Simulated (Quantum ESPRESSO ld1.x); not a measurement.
Question: These are the eigenvalues of the occupied orbitals of an atom or ion with whole-number occupations (eV). Method: Dirac Kohn-Sham, LDA (Slater exchange, Perdew-Zunger correlation), spin-unpolarised, spherical densities, point nucleus; computed with ld1.x of Quantum ESPRESSO 7.5.

| orbital | eigenvalue |
|---|---|
| 1s1/2 | -146647 |
| 2s1/2 | -34217.6 |
| 2p1/2 | -33395.8 |
| 2p3/2 | -27752.3 |
| 3s1/2 | -13506.7 |
| 3p1/2 | -13203.1 |
| 3p3/2 | -11678.8 |

Which element is it, and in what charge state? The configuration may be excited. Open shells, if any, fill j = l - 1/2 first.

Answer: Z = 99, einsteinium, charge +82: Es82+ in [Ne] 3s2 3p5. The list shows which subshells hold electrons but not how many an open one holds; the 1s level, -5389.2 hartree, gives Z - s = 103.8 by -(Z - s)^2/2, which with screening and relativity narrows Z to a few neighbours, and the depths of the outer levels then fix element, charge and occupations together.

Run time: the run behind this took 1.1 s (wall time) on one thread (processor not recorded).
